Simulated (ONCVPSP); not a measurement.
# Cutoff test, platinum, ONCV

- Element: Pt (Z = 78)
- Generator: ONCVPSP 4.0.1
- Type: optimised norm-conserving Vanderbilt (ONCV)
- Functional: BLYP
- Relativity: scalar-relativistic
- Frozen core: [Kr] 4d10 4f14
- Valence charge: 18
- Reference configuration: 5s2 5p6 5d9 6s0.5 6p0.5
- Partial waves: 5s+6s: rc 1.85 bohr, ncon 4, nbas 7, qcut 4.9 1/bohr, 2 projectors; 5p+6p: rc 2.10 bohr, ncon 4, nbas 7, qcut 8.1 1/bohr, 2 projectors; 5d: rc 1.75 bohr, ncon 4, nbas 9, qcut 10.9 1/bohr, 3 projectors, debl 1.9 Ha
- Local potential: polynomial inside 1.10 bohr (lpopt 5, dvloc0 0 Ha)
- Core correction: none

**Question.** For each optimised wave give the share of its norm inside rc, the residual kinetic energy above qcut (Ha) and the cutoffs (Ha) for errors of 10, 1, 0.1 and 0.01 mHa per electron.

**Answer.**

| wave | norm inside rc | residual KE | 10 mHa | 1 mHa | 0.1 mHa | 0.01 mHa |
| --- | --- | --- | --- | --- | --- | --- |
| 5s | 0.990 | 4.9e-05 | 6.6 | 8.4 | 10.1 | 34.7 |
| 6s | 0.140 | 6.1e-04 | 5.3 | 7.9 | 39.9 | 51.0 |
| 5p | 0.983 | 1.0e-08 | 12.5 | 16.1 | 19.3 | 22.0 |
| 6p | 0.043 | 2.1e-09 | 7.4 | 11.2 | 14.3 | 16.8 |
| 5d | 0.623 | 2.3e-09 | 15.2 | 20.1 | 24.3 | 27.7 |
| d projector 2 | 0.081 | 1.0e-09 | 14.1 | 18.9 | 22.8 | 27.3 |
| d projector 3 | 0.135 | 3.0e-09 | 16.9 | 21.5 | 26.1 | 39.3 |

The occupied waves need 20 Ha and 40 Ha for 1 and 0.1 mHa. Note: no bound ghost flagged; GHOST(+) flagged for s at 63.9 eV. 1 of 4 tests not solved or not reliable.

Cost: the ONCVPSP run behind this needed 4 s (wall time) on one thread (processor not recorded).
